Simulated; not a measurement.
**C2HBF3−: structure from calculated spectroscopic constants**

These gas-phase data were calculated for one isomer of C2HBF3− at PBE0-D3(BJ)/def2-SVPD (harmonic, unscaled wavenumbers; equilibrium rotational constants with average atomic masses):

| Quantity | Value |
| --- | --- |
| rotational constants | 8.598, 1.552, 1.388 GHz |
| all wavenumbers above 1500 cm⁻¹ | 3090, 1949 |

Candidates:

(1) `C#C[B-](F)(F)F`, a singlet
(2) `[C]=C[B-](F)(F)F`, a singlet
(3) `FC=C=[B-](F)F`, a singlet

Task: Which structure fits? Where the bands don't settle it, estimate the moments of inertia from typical bond lengths.

Result: Candidate (3). No mode falls between 3300 and 3560 cm⁻¹, where the ≡C–H stretch of (1) would stand. The rotational constants decide the rest: (2) would give 4.848, 2.909, 2.842 GHz.

The same quantities for all candidates:

```
     rotational constants (GHz)  wavenumbers above 1500 cm⁻¹  E above the lowest, PBE0-D3(BJ)/def2-SVPD (kcal/mol)
(1)         5.025, 2.559, 2.559                   3466, 2158                                                   0.0
(2)         4.848, 2.909, 2.842                   3203, 1805                                                  37.0
(3)         8.598, 1.552, 1.388                   3090, 1949                                                  44.6
```

Harmonic stretches to hydrogen usually lie a few per cent above observed fundamentals. Programs: an electronic-structure code.

Time and hardware: 6 timed runs behind this (inputs of 7 atoms) took 12 to 92 s of wall time each (median 70 s), on 2 threads of Arm Neoverse V1. Launch command: `dft run input.yaml --threads 2 --pin off --max-ram 4350MiB --events-out events.jsonl --progress --plain --runs-dir runs`. The hosts were shared, and the program was a development build.
